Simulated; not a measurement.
Results of a calculation; reference values are marked as such.
Numerical settings for neutral moscovium, [Rn] 5f14 6d10 7s2 7p3. Code: a radial shooting solver on a logarithmic mesh with Libxc functionals. Model: scalar-relativistic Kohn-Sham, r2SCAN, spin-polarised, spherical densities, finite nucleus; open shells are filled with parallel spins first (spin-orbit coupling, left out, can overturn this in heavy ions); meta-GGA in the generalised Kohn-Sham scheme; Fermi nuclear charge, rms radius 6.1 fm (estimated from 0.836 A^(1/3) + 0.57 fm). The defaults (mesh step 0.008 in ln r, mesh end at 40 bohr or more with all orbitals vanishing there, Anderson mixing 0.5 over 9 steps, residual threshold near 1e-9 with the energy settled to 1e-9 hartree or 1e-11 of itself, here a cap of 59 iterations) give E = -50433.270 hartree and 7p at -5.137 eV in 11 iterations. Times are rough (one thread of a shared host). Changes against that run (0 stands for a change within the tolerance of the run):

setting                    iterations         converged  E (mhartree)  e(7p) (meV)  CPU (s)
mesh step in ln r 0.005            11               yes             0            0      0.4
mesh step in ln r 0.12              2                no      diverged            -     0.01
mesh step in ln r 0.05             11               yes         +11.4     +0.00749     0.05
mesh end (bohr) 5                  11               yes          +187    +3.42e+03     0.31
mesh end (bohr) 1                  10  level above zero     +6.32e+05     +1.7e+06     0.28
residual threshold 1e-13           33               yes             0      -0.0257     0.45
residual threshold 1e-16           59                no             0      -0.0257      0.6
mixing 2.5                         13               yes             0      -0.0348     0.34
linear mixing, mixing 0.2          59                no      +0.00692      -0.0188      1.1
linear mixing, mixing 0.5          22               yes      +0.00377      -0.0208     0.45
mixing history 3                   12               yes       +0.0017      -0.0285     0.29
iteration cap 2                     2                no          -250    -3.66e+03     0.08

Settled on a wrong energy, with an occupied level pushed above zero by the early mesh end: mesh end (bohr) 1 (+632 hartree). Apart from these: settings that end as converged yet miss the energy by more than 1 mhartree: mesh step in ln r 0.05 (+0.0114 hartree); mesh end (bohr) 5 (+0.187 hartree). A mesh that ends early acts as a hard wall.

Hardware used for the timed runs behind this: one thread of Intel Xeon 6975P-C. The machines were shared with other jobs.
